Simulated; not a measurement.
Ce I, configuration [Kr] 4d10 4f1 5s2 5p5 5d1 6s2 6p1 (not the ground configuration). All-electron calculation, Dirac Kohn-Sham, exchange-only LDA, spin-unpolarised, spherical densities, finite nucleus; open shells are shared between the two j in proportion to 2j + 1; Fermi nuclear charge, rms radius 4.8771 fm. Program: a radial shooting solver on a logarithmic mesh with Libxc functionals.

Spin-orbit splittings of the eigenvalues, e(l+1/2) - e(l-1/2), with zeta = 2 splitting/(2l+1) and mean radii in bohr:

| shell | occ. | splitting (eV) | zeta (eV) | <r> j=l-1/2 | <r> j=l+1/2 |
|---|---|---|---|---|---|
| 2p | 6 | 446.0 | 297.3 | 0.08798 | 0.09418 |
| 3p | 6 | 87.59 | 58.39 | 0.2683 | 0.2805 |
| 3d | 10 | 18.83 | 7.532 | 0.2515 | 0.2553 |
| 4p | 6 | 18.95 | 12.63 | 0.6563 | 0.6840 |
| 4d | 10 | 3.318 | 1.327 | 0.7391 | 0.7488 |
| 4f | 1 | 0.3444 | 0.09841 | 1.057 | 1.067 |
| 5p | 5 | 2.938 | 1.959 | 1.672 | 1.750 |
| 5d | 1 | 0.2672 | 0.1069 | 2.573 | 2.622 |
| 6p | 1 | 0.2509 | 0.1672 | 5.205 | 5.512 |

The calculation behind this needed 0.22 s (wall time) on one thread (processor not recorded).
